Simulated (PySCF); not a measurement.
Compound: C2H10OPSi2 (doublet state).
Z-matrix (Å and degrees, GFN2-xTB geometry), rows numbered from 1:
```
C 
C   1  1.4761
O   2  1.3376  1  122.08
Si  3  1.6260  2  135.45  1   -11.24
Si  4  2.3076  3   99.94  2   175.75
P   5  2.2402  4  111.86  3   175.99
H   1  1.0868  2  110.29  3   163.78
H   1  1.0975  2  111.82  3   -76.12
H   1  1.0902  2  110.02  3    42.74
H   2  1.0764  1  122.13  3   165.40
H   4  1.4767  3  110.90  2    52.65
H   4  1.4779  3  110.31  2   -61.20
H   5  1.4717  4  116.01  3    57.41
H   5  1.4725  4  115.04  3   -66.32
H   6  1.3815  5   95.58  4    43.51
H   6  1.3814  5   95.57  4   -49.02
```

The hyperfine couplings belong to this conformer and change with its torsions.

Identity: `C[CH]O[SiH2][SiH2]P` [radical].

Computed, not measured: UKS B3LYP, pcH-1 on C H O P Si, non-relativistic, mean-field spin-orbit, GIAO in PySCF 2.14.0. The structure is a single GFN2-xTB conformer in the gas phase; no vibrational or solvent corrections. Couplings are sensitive to structure, and on GFN2-xTB geometries they can be far from those on DFT ones. No stability test was run, so a lower SCF solution isn't excluded.

(1) Match the computed a_iso(13C) values +107.6, -30.6 MHz with the sites C1; C2.

Results:

(1) 
```
site  a_iso (MHz)  ρ(0) (bohr⁻³)                 position  distance from C2 (Å)  spin population  largest |T| (MHz)
  C1        -30.6        -0.0273           1 bond from C2                  1.48            -0.08                2.5
  C2       +107.6        +0.0958  largest spin population                  0.00            +0.92              160.1
```

ρ(0) is the spin density at the nucleus and T the dipolar tensor; a_iso includes a spin–orbit part; entries for several nuclei are means. The Mulliken spin populations are largest on C2 (+0.92), C1 (-0.08), O3 (+0.07) and H8 (+0.07). C2 is the only atom above +0.15. The angles at C2 add up to 358.5°, so it is planar; its axial dipolar tensor and the negative coupling of its proton fit spin in a p orbital normal to that plane.

The spin density at the nucleus, in bohr⁻³, is negative for C1 (-0.0273), H10 (-0.0136) and Si4 (-0.0030), for instance. A restricted open-shell determinant has no negative spin density anywhere; here it arises because α and β orbitals differ (spin polarisation).

Means are taken over nuclei equivalent by connectivity, which assumes that they swap fast. The three 1H nuclei of mean +72.7 MHz run from 19.8 to 145.2 MHz in the frozen geometry. The 1H value of +16.5 MHz is a mean of couplings from 11.5 to 21.5 MHz in this one geometry, not an average over conformers.

On an Arm Neoverse V2 with one thread, no GPU, shared host with 96 logical CPUs at a one-minute load of 31, this took 68 s (with the writing of density and orbital grids) and 0.96 GiB of memory at its peak.
